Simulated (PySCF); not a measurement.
Ligand exchange on a metal centre used in film growth or etching (Zn CH3-OCH3). Isolated molecules, 0 K electronic values unless said otherwise. One relaxed conformer stands for each flexible species; it need not be the lowest.

The HOMO–LUMO gap from two functionals at the same geometries (PBE-D3(BJ)/def2-SVP), both in PySCF: PBE-D3(BJ)/def2-TZVP and TPSSh-D3(BJ)/def2-TZVP. 

```
species                                    TPSSh-D3(BJ)/def2-TZVP (eV)
-----------------------------------------  ---------------------------
0 of 2 CH3 replaced by OCH3 ([Zn(CH3)2])                          6.42
1 of 2 CH3 replaced by OCH3                                       5.66
2 of 2 CH3 replaced by OCH3 ([Zn(OCH3)2])                         4.94
```

Problem. What does PBE-D3(BJ)/def2-TZVP give for each?

Solution. 
- 0 of 2 CH3 replaced by OCH3 ([Zn(CH3)2]): 5.50
- 1 of 2 CH3 replaced by OCH3: 4.50
- 2 of 2 CH3 replaced by OCH3 ([Zn(OCH3)2]): 3.71
Over these rows, drawn at random from the members with no instability flagged (it was tested for open shells, ions and some series alone), PBE minus TPSSh-D3(BJ): mean -1.11 eV, from -1.24 eV to -0.92 eV.
